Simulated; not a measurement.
`C[SiH2][SnH2][F]` + `OC(F)(F)F` → `[F][SnH2][O]C(F)(F)F` + `C[SiH3]`  (cleavage of the Sn–Si bond)

Program: an electronic-structure code. Geometries: PBE0-D4/def2-TZVP. ΔE: electronic, gas phase. CCSD(T)/CBS is the MP2 limit (def2-TZVPP, def2-QZVPP) plus CCSD(T) − MP2 in def2-TZVPP, frozen cores. This one scheme is used for every species. Functionals use def2-TZVPP. Elements past krypton have def2 core potentials. For Sn outer-core shells are correlated without core-valence functions, which leaves a few kJ/mol of doubt a bond. One conformer a species, not always the lowest.

CCSD(T)/CBS gives -14.7 kJ/mol.

Problem. Another level gave -16.7 kJ/mol. Which?
A. HF/def2-TZVPP
B. PBE-D4/def2-TZVPP
C. r2SCAN-D4/def2-TZVPP
D. B2PLYP/def2-TZVPP

Solution. D. B2PLYP -16.7, HF/def2-TZVPP -25.4, r2SCAN-D4 -11.5, PBE-D4 0.7 kJ/mol.

Largest T1 diagnostic among the species: 0.013.

In def2-TZVPP, CCSD(T) changes the Hartree–Fock value by +9.7 kJ/mol (the triples alone add −0.3 kJ/mol) and MP2 changes it by +9.6 kJ/mol.

CCSD(T)/CBS has its own doubt, a few kJ/mol and more with outer-core shells, so smaller differences from it don't rank the levels.

Wall-clock times of runs on species here (6 to 11 atoms): PBE-D4/def2-TZVPP single point (4 runs), 0.75 to 4.3 s each; PBE0-D4/def2-TZVP vibrational analysis (2 runs), 18 to 60 s each. They ran on 2 to 4 threads of various AMD EPYC and Arm Neoverse processors (where recorded). Some hosts were shared, so the times are rough. The program was a development build.
